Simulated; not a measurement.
`C/C=C(/C)F` + `[ZnH2]` → `C/C=[C](/F)[ZnH]` + CH₄ at 500 K and 1 bar (formal exchange of groups at a C–C bond).

Gas-phase electronic energies from the program, PBE0-D4/def2-TZVP geometries. CCSD(T)/CBS adds triple-zeta CCSD(T) − MP2 to the extrapolated MP2 energy (def2 sets, frozen cores). This one scheme is used for every species. Double bonds are as drawn, so ΔE can hold a change between cis and trans. Scalar relativity is left out up to krypton.

| species | CCSD(T)/CBS energy (Eh) | H − E (kJ/mol) | S (J/(mol·K)) |
| --- | --- | --- | --- |
| `C/C=C(/C)F` | -256.19879 | 306.3 | 377.7 |
| `[ZnH2]` | -1779.54550 | 48.1 | 221.7 |
| `C/C=[C](/F)[ZnH]` | -1995.28907 | 222.7 | 400.7 |
| CH₄ | -40.46206 | 135.6 | 206.8 |

H − E and S are ideal-gas, rigid-rotor, harmonic terms from PBE0-D4/def2-TZVP. 1 Eh = 2625.50 kJ/mol, R = 8.31446 J/(mol·K).

Task: By hand: ΔE, ΔH, ΔS and ΔG.

Result: ΔE = (-1995.28907) + (-40.46206) − (-256.19879) − (-1779.54550) = -0.00684 Eh = -18.0 kJ/mol. Δ(H − E) = 222.7 + 135.6 − 306.3 − 48.1 = 3.9, so ΔH = -14.1 kJ/mol. ΔS = 400.7 + 206.8 − 377.7 − 221.7 = 8.1 J/(mol·K). ΔG = -14.1 − 500 × (8.1)/1000 = -18.1 kJ/mol.

Task: By hand: the equilibrium constant, and the temperature at which ΔG would vanish if ΔH and ΔS stayed fixed.

Result: log₁₀ K = −ΔG/(RT ln 10) = 1.9. ΔH and −TΔS have one sign here, so there is no such temperature.

The number of gas molecules stays the same, so ΔS is small and ΔH decides. A doubt of 5 kJ/mol in ΔE shifts log₁₀ K by 0.5 here. These are equilibria of isolated gas molecules and say nothing of rates. Largest T1 diagnostic: 0.016 (customary marks: 0.02 for closed shells, 0.045 for open ones).

Wall times of runs on species here (3 to 12 atoms): PBE0-D4/def2-TZVP relaxation (4 runs), 0.85 to 31 s each; PBE0-D4/def2-TZVP vibrational analysis (4 runs), 1.7 to 86 s each. They ran on 2 to 4 threads of Arm Neoverse V1 or Intel Xeon 6975P-C (where recorded). Some hosts were shared, and the program was a development build.
